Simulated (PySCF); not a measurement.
**Finite-field polarisability of Ga⁺ (gallium, charge +1)**

[Ar] 3d10 4s2, closed-shell 1S. All numbers are calculated (PySCF 2.14, a scalar-relativistic core potential, in aug-cc-pwCVDZ-PP with ECP10MDF). Frozen: 3s2 3p6 3d10. Energy changes in a uniform field (μhartree):

```json
{"axis": "x", "F (au)": "0.0031", "HF": "-101.697", "MP2": "-97.348", "CCSD": "-95.199", "CCSD(T)": "-95.199"}
{"axis": "x", "F (au)": "0.0062", "HF": "-406.885", "MP2": "-389.481", "CCSD": "-380.882", "CCSD(T)": "-380.882"}
```

Task: Derive α along x at CCSD(T) from the two fields.

Result: With ΔE = −αF²/2 − γF⁴/24, α = −(16 ΔE(F) − ΔE(2F))/(6F²) = 19.81 bohr³.

Task: And the mean polarisability at each level?

Result: HF 21.16, MP2 20.26, CCSD 19.81, CCSD(T) 19.81 bohr³.

A double-zeta set is small for polarisabilities.
